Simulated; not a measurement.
All-electron atom: Th IV in [Xe] 4f14 5d10 5f1 6s1.75 6p6 6f0.25 (fractional occupations, a model configuration).

All-electron calculation, scalar-relativistic Kohn-Sham, exchange-only B88, spin-polarised, spherical densities, point nucleus; open shells are filled with parallel spins first (spin-orbit coupling, left out, can overturn this in heavy ions). Program: a radial shooting solver on a logarithmic mesh with Libxc functionals.

Energy parts (hartree):
part                   energy
total             -26442.2158
kinetic            30865.8447
electron-nucleus  -66665.8825
Hartree             9807.1557
exchange            -449.3336

Orbitals (lengths in bohr, moments of r in powers of bohr; r(90%) holds 90 % of the orbital's charge):
orbital,occ.,eigenvalue (hartree),r(90%)
1s up,1,-4045.825,0.0260
1s down,1,-4045.825,0.0260
2s up,1,-750.7927,0.0924
2s down,1,-750.7923,0.0924
2p up,3,-628.0863,0.0897
2p down,3,-628.0860,0.0897
3s up,1,-188.6681,0.224
3s down,1,-188.6650,0.224
3p up,3,-154.4282,0.234
3p down,3,-154.4250,0.234
3d up,5,-123.8045,0.220
3d down,5,-123.8020,0.220
4s up,1,-47.93450,0.474
4s down,1,-47.93204,0.474
4p up,3,-36.74629,0.515
4p down,3,-36.74408,0.515
4d up,5,-25.17285,0.549
4d down,5,-25.17043,0.549
4f up,7,-12.77981,0.576
4f down,7,-12.77636,0.576
5s up,1,-11.09226,0.985
5s down,1,-11.08067,0.984
5p up,3,-7.68860,1.12
5p down,3,-7.67248,1.12
5d up,5,-4.03766,1.36
5d down,5,-4.01464,1.36
6s up,1,-2.43102,2.18
6s down,0.75,-2.39700,2.18
6p up,3,-1.60301,2.66
6p down,3,-1.57392,2.67
5f up,1,-0.86720,2.51
5f down,0,-0.83714,2.53
6f up,0.25,-0.35035,7.72

The highest occupied level is 6f up at -9.534 eV. The configuration is held as typed, so some empty levels lie below it. Summed over all electrons, <r^2> = 59.48 bohr^2, which gives a Langevin (diamagnetic) susceptibility term of -47.1 x 10^-6 cm^3/mol. Spin moment in Bohr magnetons: 1.5. The density falls to 0.001 e/bohr^3 at r = 3.75 bohr.

Cost: the calculation behind this needed 0.48 s on one thread (processor not recorded).
